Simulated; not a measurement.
`BOB(F)S`. Total charge 0; spin multiplicity 1.

Cartesian coordinates in Å:
```
B 0.7289 -0.9894 -0.6561
O 0.6098 0.3568 -0.5914
B -0.1242 1.1818 0.2136
F 0.2203 2.4589 0.2209
S -1.5302 0.7168 1.2458
H 1.4027 -1.4429 -1.5319
H 0.1759 -1.6899 0.1492
H -1.4832 -0.5920 0.9498
```

Question: What are the harmonic wavenumbers in cm⁻¹ at PBE0-D4/def2-TZVP (finite differences of forces, unscaled)? (Best estimate.)

Answer: Computed: 56, 215, 235, 326, 379, 422, 597, 627, 828, 1009, 1058, 1141, 1263, 1356, 1429, 2552, 2664, 2718.

Question: Is this a minimum?

Answer: Yes, all 18 modes are real.

Question: Give the ideal-gas thermochemistry at 298.15 K and 1 bar (rigid rotor, harmonic oscillator; point group C1, symmetry number 1).

Answer: Zero-point energy 112.9 kJ/mol; H(298) − E = 131.7 kJ/mol; entropy 330.7 J/(mol·K), of which translation 165.2, rotation 111.1, vibration 54.4; G(298) − E = 33.1 kJ/mol. Modes under 100 cm⁻¹ are hindered rotations or soft bends, so the harmonic entropy is rough.

Wall times of runs on this molecule (8 atoms): PBE0-D4/def2-TZVP relaxation, 55 s; PBE0-D4/def2-TZVP vibrational analysis, 99 s. They ran on 2 threads of Arm Neoverse V2. The hosts were shared, and the program was a development build.
